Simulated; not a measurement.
`C[O][In]([SH])[O][SiH3]`. The species carries charge 0 and has multiplicity 1. In takes the def2 core potential.

```xyz
13

C    -0.886    1.227    1.560
O     0.489    0.983    1.747
In    1.519   -0.105    0.471
S     3.808   -0.601    0.630
O     0.517   -0.836   -1.071
Si   -0.984   -0.819   -1.696
H    -1.239    1.825    2.406
H    -1.482    0.307    1.531
H    -1.094    1.792    0.642
H     3.765   -1.321   -0.505
H    -1.440    0.570   -1.995
H    -0.998   -1.602   -2.961
H    -1.976   -1.422   -0.758
```

Question: What are the harmonic wavenumbers in cm⁻¹ at PBE0-D4/def2-TZVP (finite differences of forces, unscaled)? (An estimate is asked.)

Answer: the program gave: 20, 33, 59, 69, 78, 92, 122, 147, 231, 234, 364, 436, 551, 700, 725, 728, 955, 957, 989, 1004, 1108, 1173, 1187, 1476, 1492, 1495, 2185, 2191, 2215, 2705, 2996, 3053, 3082.

Question: Is this a minimum?

Answer: Yes, all 33 modes are real.

Question: Give the ideal-gas thermochemistry at 298.15 K and 1 bar (rigid rotor, harmonic oscillator; point group Cs, symmetry number 1).

Answer: Zero-point energy 208.5 kJ/mol; H(298) − E = 241.1 kJ/mol; entropy 477.2 J/(mol·K), of which translation 176.5, rotation 125.4, vibration 175.4; G(298) − E = 98.8 kJ/mol. Modes under 100 cm⁻¹ are hindered rotations or soft bends, so the harmonic entropy is rough.

Question: And at 400, 500, 600, 800 and 1000 K?

Answer: 
```tsv
T (K)	H − E (kJ/mol)	S (J/mol/K)	G − E (kJ/mol)
400	257.7	525.0	47.7
500	276.0	565.8	-6.9
600	296.0	602.2	-65.3
800	340.1	665.4	-192.3
1000	388.2	719.0	-330.9
```

Question: Rotational constants (cm⁻¹)?

Answer: 0.06622, 0.0314, 0.02154.

Wall times of runs on this molecule (13 atoms): PBE0-D4/def2-TZVP relaxation, 51 s; PBE0-D4/def2-TZVP vibrational analysis, 2.8 min. They ran on one NVIDIA H100 GPU, with 2 threads of AMD EPYC 7R13. The hosts and some GPUs were shared, so the times are rough. The program was a development build.
